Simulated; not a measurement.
Cm III, 94 electrons, occupied as [Rn] 5f8.

All-electron calculation, Dirac Kohn-Sham, BP86, spin-unpolarised, spherical densities, finite nucleus; open shells fill j = l - 1/2 first; Fermi nuclear charge, rms radius 5.8153 fm. Program: a radial shooting solver on a logarithmic mesh with Libxc functionals.

Energy parts (eV):
part                       energy
total                  -852857.08
kinetic                1068403.03
electron-nucleus      -2222144.71
Hartree                 315065.40
exchange-correlation    -14180.80

Orbitals (lengths in bohr, moments of r in powers of bohr; <r^-3> diverges for s and p1/2):
| orbital | occ. | eigenvalue (eV) | <r^-3> | <r^2> | <1/r> |
|---|---|---|---|---|---|
| 1s1/2 | 2 | -128383.1 | - | 0.0002319 | 132.4 |
| 2s1/2 | 2 | -24382.95 | - | 0.003390 | 33.82 |
| 2p1/2 | 2 | -23578.67 | - | 0.002309 | 33.83 |
| 2p3/2 | 4 | -18838.07 | 41310 | 0.003468 | 23.95 |
| 3s1/2 | 2 | -6247.776 | - | 0.02196 | 12.25 |
| 3p1/2 | 2 | -5873.794 | - | 0.01961 | 12.17 |
| 3p3/2 | 4 | -4769.394 | 10440 | 0.02568 | 9.547 |
| 3d3/2 | 4 | -4173.962 | 1866 | 0.01916 | 9.451 |
| 3d5/2 | 6 | -3955.438 | 1399 | 0.02076 | 8.947 |
| 4s1/2 | 2 | -1639.789 | - | 0.1009 | 5.256 |
| 4p1/2 | 2 | -1467.561 | - | 0.09998 | 5.150 |
| 4p3/2 | 4 | -1173.496 | 2820 | 0.1265 | 4.251 |
| 4d3/2 | 4 | -898.9022 | 477.5 | 0.1245 | 4.075 |
| 4d5/2 | 6 | -845.6163 | 347.8 | 0.1327 | 3.898 |
| 4f5/2 | 6 | -484.1337 | 88.19 | 0.1232 | 3.647 |
| 4f7/2 | 8 | -469.7486 | 82.05 | 0.1271 | 3.580 |
| 5s1/2 | 2 | -379.8289 | - | 0.4222 | 2.363 |
| 5p1/2 | 2 | -310.5479 | - | 0.4537 | 2.252 |
| 5p3/2 | 4 | -237.4352 | 697.5 | 0.5749 | 1.912 |
| 5d3/2 | 4 | -135.5977 | 99.42 | 0.7122 | 1.691 |
| 5d5/2 | 6 | -124.7218 | 71.16 | 0.7637 | 1.621 |
| 6s1/2 | 2 | -65.9360 | - | 2.075 | 0.9833 |
| 6p1/2 | 2 | -45.7944 | - | 2.607 | 0.8690 |
| 6p3/2 | 4 | -34.4421 | 101.5 | 3.556 | 0.7239 |
| 5f5/2 | 6 | -17.2334 | 8.501 | 1.963 | 1.073 |
| 5f7/2 | 2 | -15.9277 | 7.606 | 2.119 | 1.039 |
| 7s1/2 | 0 | -14.7493 | - | 12.70 | 0.3752 |
| 6d3/2 | 0 | -13.5445 | 6.868 | 7.972 | 0.4800 |
| 6d5/2 | 0 | -12.8151 | 4.720 | 8.730 | 0.4567 |

The highest occupied level is 5f7/2 at -15.928 eV. Summed over all electrons, <r^2> = 55.45 bohr^2, which gives a Langevin (diamagnetic) susceptibility term of -43.9 x 10^-6 cm^3/mol.

The run behind this took 0.18 s (wall time) on one thread (processor not recorded).
